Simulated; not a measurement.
Program: an electronic-structure code. Geometries: PBE0-D4/def2-TZVP. ΔE: electronic, gas phase. CBS: MP2 limit from def2 TZ/QZ plus the TZ coupled-cluster correction, frozen cores. Functionals use def2-TZVPP. def2 core potentials past Kr. For Se, Zr outer-core shells are correlated without core-valence functions, which leaves a few kJ/mol of doubt a bond. Scalar relativity is left out up to krypton. One conformer a species, not always the lowest.

Consider the redistribution: `CC[O][Zr]([OH])([F])[Cl]` + `[F][Al]([F])[SeH]` → `[OH][Zr]([F])([Cl])[SeH]` + `CC[O][Al]([F])[F]`.

```json
{"species": "`CC[O][Zr]([OH])([F])[Cl]`", "B2PLYP energy (Eh)": "-837.40674"}
{"species": "`[F][Al]([F])[SeH]`", "B2PLYP energy (Eh)": "-2843.98077"}
{"species": "`[OH][Zr]([F])([Cl])[SeH]`", "B2PLYP energy (Eh)": "-3084.77893"}
{"species": "`CC[O][Al]([F])[F]`", "B2PLYP energy (Eh)": "-596.59550"}
```

**Question.** Work out ΔE.

**Answer.** ΔE = (-3084.77893) + (-596.59550) − (-837.40674) − (-2843.98077) = 0.01308 Eh = +8.2 kcal/mol. CCSD(T)/CBS gives +8.3 kcal/mol.

Largest T1 diagnostic among the species: 0.016.

Wall times of runs on species here: PBE0-D4/def2-TZVP vibrational analysis (3 runs), 82 s to 2.4 min each. They ran on 2 to 4 threads of AMD EPYC 7R13 or Arm Neoverse V2 (where recorded), plus one NVIDIA H100 GPU for one of the runs. Some shared hosts and GPUs; development build.
